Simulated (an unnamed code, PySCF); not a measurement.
Breaking the Be1–Cl3 bond in BeClH (SMILES [BeH][Cl]) (multiplicity 1 held, fragments rigid). Energies count from the point at 1.806 Å.
Geometry at that point (charge 0, multiplicity 1):
| atom | x (Å) | y (Å) | z (Å) |
|---|---|---|---|
| Be | 0.0000 | 0.0000 | -1.3353 |
| H | 0.0000 | 0.0000 | -2.6579 |
| Cl | 0.0000 | 0.0000 | 0.4705 |

Restricted levels (R-, RO-) in cc, def2 and unpolarised 6-31G sets keep to the state of the molecule at rest. Unrestricted levels (U-) break spin symmetry where that is lower. Active spaces are followed from a long bond inwards. Curves can end on different states.

Correlated levels freeze the cores. Rows in 3-21G carry no dispersion term and start afresh at each structure.

The values were computed with the unnamed code (Gaussian basis) for Hartree–Fock, density functionals and correlated methods; PySCF for 3-21G rows. Values without a source in brackets are computed.

| level | energy at R = 5.779 Å (kcal/mol) |
|---|---|
| R-HF/3-21G | 168.21 |
| U-HF/aug-cc-pV(T+d)Z | 107.23 |
| U-r2SCAN/aug-cc-pV(T+d)Z | 127.79 |
| R-B3LYP/aug-cc-pV(T+d)Z | ? |
| U-B3LYP/aug-cc-pV(T+d)Z | 128.00 |
| U-wB97X-V/aug-cc-pV(T+d)Z | ? |
| R-CCSD(T)/aug-cc-pV(T+d)Z | 37.40 |
| SC-NEVPT2 on CASSCF(6,4)/aug-cc-pV(T+d)Z | 133.27 |
| FIC-MRCISD+Q on CASSCF(6,4)/aug-cc-pV(T+d)Z | 132.88 |

The R-CCSD(T) value of 37.40 kcal/mol is not the bond's true energy: on a closed-shell reference the method fails at this stretch (T1 = 0.25) and its curve turns over, ending far below the multireference rows.

Fill in the missing entries.


- R-B3LYP/aug-cc-pV(T+d)Z, energy at R = 5.779 Å (kcal/mol): 144.45
- U-wB97X-V/aug-cc-pV(T+d)Z, energy at R = 5.779 Å (kcal/mol): 136.68

Doubts at one or more of the structures used: a restricted determinant that unrestricted orbitals would lower (R-HF/3-21G, R-B3LYP/aug-cc-pV(T+d)Z, R-CCSD(T)/aug-cc-pV(T+d)Z); a spin-contaminated determinant (U-HF/aug-cc-pV(T+d)Z, U-r2SCAN/aug-cc-pV(T+d)Z, U-B3LYP/aug-cc-pV(T+d)Z, U-wB97X-V/aug-cc-pV(T+d)Z); other coupled-cluster roots lie near (R-CCSD(T)/aug-cc-pV(T+d)Z); T1 above 0.05 (R-CCSD(T)/aug-cc-pV(T+d)Z); active orbitals that take no part (SC-NEVPT2 on CASSCF(6,4)/aug-cc-pV(T+d)Z, FIC-MRCISD+Q on CASSCF(6,4)/aug-cc-pV(T+d)Z).

The unnamed code is an electronic-structure program.
